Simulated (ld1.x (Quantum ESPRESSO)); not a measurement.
**Plane-wave convergence, TM potential for U**

uranium, norm-conserving Troullier–Martins (Kleinman–Bylander form), made with ld1.x (Quantum ESPRESSO) 7.5 (LDA (PZ), scalar-relativistic). Core [Xe] 4f14 5d10 6s2, reference 5f3 6p6 6d1 7s1.75 7p0 (charge +0.25). Waves: 7s (bound): rc 3.35 bohr; 6p (bound): rc 2.10 bohr; 6d (bound): rc 3.00 bohr; 5f (bound): rc 1.60 bohr. Local part: all-electron potential smoothed inside 3.35 bohr (lloc = -2). Core correction: none.

The pseudo-atom Hamiltonian at the reference potential is diagonalised in spherical Bessel functions j_l(qr) that vanish at 20 bohr, with q² up to the cutoff. All-electron valence levels (Ry): 7s -0.4141, 6p -1.8229, 7p -0.1633, 6d -0.2791, 5f -0.3609.

Question: How do the lowest levels (Ry) of each channel move with the cutoff, and are there ghosts?

Answer:

```csv
cutoff (Ry),s #1,s #2,p #1,p #2,p #3,d #1,d #2,f #1,f #2,Σ f·Δε (mRy)
8,-0.4140,-0.0470,-1.7663,-0.1525,0.0131,-0.2753,0.0079,0.0572,0.1531,1599.1
18,-0.4145,-0.0471,-1.8101,-0.1545,0.0126,-0.2793,0.0075,0.0571,0.1526,1331.1
35,-0.4145,-0.0471,-1.8216,-0.1550,0.0125,-0.2793,0.0075,0.0565,0.1477,1260.7
55,-0.4145,-0.0471,-1.8229,-0.1550,0.0125,-0.2793,0.0075,-0.1514,0.0590,629.2
90,-0.4145,-0.0471,-1.8229,-0.1550,0.0125,-0.2793,0.0075,-0.3572,0.0582,11.5
140,-0.4145,-0.0471,-1.8230,-0.1550,0.0125,-0.2793,0.0075,-0.3609,0.0582,0.2
400,-0.4145,-0.0471,-1.8230,-0.1550,0.0125,-0.2793,0.0075,-0.3610,0.0582,0.0
```

Result: no extra level below or beside the all-electron valence levels (s, p, d, f tested); 10 mRy is reached at 100 Ry and 1 mRy at 110 Ry.

Its largest configuration-test error is -325 meV.

Cost: the calculation behind this took 2.7 s on one thread (processor not recorded).
